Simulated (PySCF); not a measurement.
A species of formula CH9ClO2Si3 has this rotational fingerprint, computed with B3LYP/def2-SVPD in PySCF (dipole) on a GFN2-xTB geometry, gas phase:

- Rotational constants: A = 1426, B = 834.2, C = 616.4 MHz
- Dipole components: |μa| = 0.62 D, |μb| = 1.74 D, |μc| = 0.24 D
- Inertial defect: -140.19 u·Å²
- κ: -0.46

Question: Which structure is it? (One computed conformer of each.)
A. `[CH3:1][O:2][Si@@H:3]([SiH3:4])[O:5][SiH2:6][Cl:7]` with C1–O2–Si3–Si4 -166°, O2–Si3–O5–Si6 -71°, Si3–O5–Si6–Cl7 -29°
B. `[CH3:1][O:2][SiH2:3][O:4][SiH2:5][SiH2:6][Cl:7]` with C1–O2–Si3–O4 -179°, O2–Si3–O4–Si5 4°, Si3–O4–Si5–Si6 -5°, O4–Si5–Si6–Cl7 -178°
C. `[SiH3:1][CH2:2][O:3][SiH2:4][O:5][SiH2:6][Cl:7]` with Si1–C2–O3–Si4 178°, C2–O3–Si4–O5 178°, O3–Si4–O5–Si6 56°, Si4–O5–Si6–Cl7 77°

Answer: A. It is CO[Si@@H]([SiH3])O[SiH2]Cl, an asymmetric top, point group C1. The candidates at the same level (rigid rotor, commonest isotopes):

```csv
SMILES,A (MHz),B (MHz),C (MHz),μa (D),μb (D),μc (D),Δ (u·Å²),point group,rotor
CO[SiH2]O[SiH2][SiH2]Cl,2019,635.6,493.1,2.98,1.21,0.05,-20.59,near Cs,asymmetric top
CO[Si@@H]([SiH3])O[SiH2]Cl,1426,834.2,616.4,0.62,1.74,0.24,-140.19,C1,asymmetric top
[SiH3]CO[SiH2]O[SiH2]Cl,2574,433.2,401.7,1.97,0.51,0.02,-104.94,C1,near-prolate asymmetric top
```

`CO[SiH2]O[SiH2][SiH2]Cl` has A 42 % too high; `[SiH3]CO[SiH2]O[SiH2]Cl` has A 80 % too high. No structure here is proved a minimum.

Run times: 3 timed runs behind this (TDDFT B3LYP/def2-SVPD; inputs of 16 atoms) needed 98 s to 1.9 min of wall time each, on one thread of Arm Neoverse N1. The hosts were shared with other jobs, which can slow a run.
